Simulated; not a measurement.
Results of a calculation; reference values are marked as such.
Species: the radon ion Rn82+. Configuration: [He] 2s2. Code: a radial shooting solver on a logarithmic mesh with Libxc functionals. Model: Dirac Kohn-Sham, revPBE, spin-unpolarised, spherical densities, finite nucleus; Fermi nuclear charge, rms radius 5.6915 fm.

Unscreened Slater integrals over Kohn-Sham orbitals (cm^-1). Large and small components are both included. Empty in this configuration: 2p1/2.

integral              value
F0(2s1/2,2s1/2)     3315400
F0(2s1/2,1s1/2)     4839400
G0(2s1/2,1s1/2)      631270
F0(2s1/2,2p1/2)     3616200
G1(2s1/2,2p1/2)     1792700
F0(1s1/2,1s1/2)  1.4005e+07
F0(1s1/2,2p1/2)     5755800
G1(1s1/2,2p1/2)      967350
F0(2p1/2,2p1/2)     4129500

The calculation behind this took 0.05 s on one thread of Arm Neoverse N1. The host was shared with other jobs, which can slow a run.
